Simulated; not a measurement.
The numbers below are computed, except where a source is named.
Species: Br IV. Configuration: [Ar] 3d10 4s2 4p1.75 4d0.25 (fractional occupations, a model configuration).

Level of theory: Dirac Kohn-Sham, OLYP, spin-unpolarised, spherical densities, finite nucleus; open shells are shared between the two j in proportion to 2j + 1; Fermi nuclear charge, rms radius 4.1629 fm (a radial shooting solver on a logarithmic mesh with Libxc functionals).

Energy parts (eV):
| part | energy |
|---|---|
| total | -70884.465 |
| kinetic | 72689.842 |
| electron-nucleus | -169967.393 |
| Hartree | 28902.628 |
| exchange-correlation | -2509.542 |

Orbitals (lengths in bohr, moments of r in powers of bohr):
orbital	occ.	eigenvalue (eV)	<1/r>	small-component weight
1s1/2	2	-13352.24	35.65	1.61e-02
2s1/2	2	-1773.952	7.957	3.18e-03
2p1/2	2	-1601.839	7.923	3.18e-03
2p3/2	4	-1554.334	7.664	3.10e-03
3s1/2	2	-278.1702	2.609	7.68e-04
3p1/2	2	-218.2252	2.492	7.17e-04
3p3/2	4	-211.3676	2.430	6.97e-04
3d3/2	4	-107.3848	2.175	5.79e-04
3d5/2	6	-106.2849	2.159	5.74e-04
4s1/2	2	-54.6558	0.8630	1.36e-04
4p1/2	0.583333	-40.7811	0.7554	1.08e-04
4p3/2	1.16667	-40.0442	0.7424	1.06e-04
4d3/2	0.1	-21.3451	0.5127	5.63e-05
4d5/2	0.15	-21.2781	0.5107	5.60e-05
5s1/2	0	-20.1762	0.3659	3.60e-05
5p1/2	0	-16.4534	0.3269	3.08e-05
5p3/2	0	-16.2858	0.3240	3.05e-05

The highest occupied level is 4d5/2 at -21.278 eV. Summed over all electrons, <r^2> = 20.84 bohr^2, which gives a Langevin (diamagnetic) susceptibility term of -16.5 x 10^-6 cm^3/mol. The density falls to 0.001 e/bohr^3 at r = 3.41 bohr. The electron density at the nucleus is 4.435e+04 e/bohr^3.

Run time: the calculation behind this needed 0.17 s of wall time on one thread (processor not recorded).
